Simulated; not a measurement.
Reactions of H$_{4}$Se$_{4}$Si, SMILES `[SeH][Si]([SeH])([SeH])[SeH]`.

Calculated with an electronic-structure code (gas phase, PBE0-D4/def2-TZVP geometries, no zero-point term in ΔE). CBS: MP2 limit from def2 TZ/QZ plus the TZ coupled-cluster correction, frozen cores. This one scheme is used for every species, atoms too. Functionals use def2-TZVPP. No spin–orbit coupling; open shells (•) take unrestricted orbitals. Spin–orbit coupling would lower the free atoms: a little for Si; clearly for Se. For Ga, Se outer-core shells are correlated without core-valence functions, so the limit isn't a true one: a few kJ/mol of doubt a bond, and 10 to 20 or more in all where bonds break to atoms. Scalar relativity is left out up to krypton. Each species was taken in one conformer, which may not be the lowest. Close contacts that the SMILES don't draw, and that count in the energies: Se···Al 2.75 Å in `[AlH2][BH]C[SeH]`.

```
                                                                                                reaction  CCSD(T)/CBS(def2) (kJ/mol)
          `[SeH][Si]([SeH])([SeH])[SeH]` + `C[BH][AlH2]` → `[AlH2][BH]C[SeH]` + `[SeH][SiH]([SeH])[SeH]`                          87
                               `[SeH][Si]([SeH])([SeH])[SeH]` + HCl → `Cl[Si]([SeH])([SeH])[SeH]` + H₂Se                         -28
               `[SeH][Si]([SeH])([SeH])[SeH]` + `N[SiH2]F` → `N[SiH](F)[SeH]` + `[SeH][SiH]([SeH])[SeH]`                           ?
`[SeH][Si]([SeH])([SeH])[SeH]` + `[CH3][AlH][SiH3]` → `[CH3][AlH][SiH2][SeH]` + `[SeH][SiH]([SeH])[SeH]`                           3
                      `[SeH][Si]([SeH])([SeH])[SeH]` + `COCF` → `COC(F)[SeH]` + `[SeH][SiH]([SeH])[SeH]`                           ?
       `[SeH][Si]([SeH])([SeH])[SeH]` + `[F][GaH][SH]` → `[F][Ga]([SH])[SeH]` + `[SeH][SiH]([SeH])[SeH]`                         -34
     `[SeH][Si]([SeH])([SeH])[SeH]` + `CO[SiH](Cl)Cl` → `CO[Si](Cl)(Cl)[SeH]` + `[SeH][SiH]([SeH])[SeH]`                          10
                                                     `[SeH][Si]([SeH])([SeH])[SeH]` → 4 H• + 4 Se• + Si•                        2489
           `[SeH][Si]([SeH])([SeH])[SeH]` + `[NH2][AlH2]` → `[NH2][AlH][SeH]` + `[SeH][SiH]([SeH])[SeH]`                           ?
                                   `[SeH][Si]([SeH])([SeH])[SeH]` + H₂ → `[SeH][SiH]([SeH])[SeH]` + H₂Se                          48
```

Question: Fill in the missing values. (An estimate is asked.)

Answer: Computed: `[SeH][Si]([SeH])([SeH])[SeH]` + `N[SiH2]F` → `N[SiH](F)[SeH]` + `[SeH][SiH]([SeH])[SeH]`: +4.1 kJ/mol; `[SeH][Si]([SeH])([SeH])[SeH]` + `COCF` → `COC(F)[SeH]` + `[SeH][SiH]([SeH])[SeH]`: +120.1 kJ/mol; `[SeH][Si]([SeH])([SeH])[SeH]` + `[NH2][AlH2]` → `[NH2][AlH][SeH]` + `[SeH][SiH]([SeH])[SeH]`: -57.6 kJ/mol.

Largest T1 diagnostic: 0.014, for `[F][GaH][SH]`.

Wall-clock times of runs on species here (2 to 11 atoms): PBE0-D4/def2-TZVPP single point (20 runs), 0.05 to 13 s each on 2 to 4 threads, plus one NVIDIA H100 GPU for 2 of the runs; CCSD(T)/def2-TZVPP single point (20 runs), 0.1 s to 3.9 min each on 2 to 4 threads, plus one NVIDIA H100 GPU for 5 of the runs; PBE0-D4/def2-TZVP relaxation (20 runs), 0.15 s to 3.3 min each on 2 to 4 threads, plus one NVIDIA H100 GPU for 5 of the runs; PBE0-D4/def2-TZVP vibrational analysis (15 runs), 0.15 s to 2.5 min each on 2 to 4 threads, plus one NVIDIA H100 GPU for 2 of the runs. They ran on various AMD EPYC and Arm Neoverse processors (where recorded). Some hosts and some GPUs were shared, so the times are rough. The program was a development build.
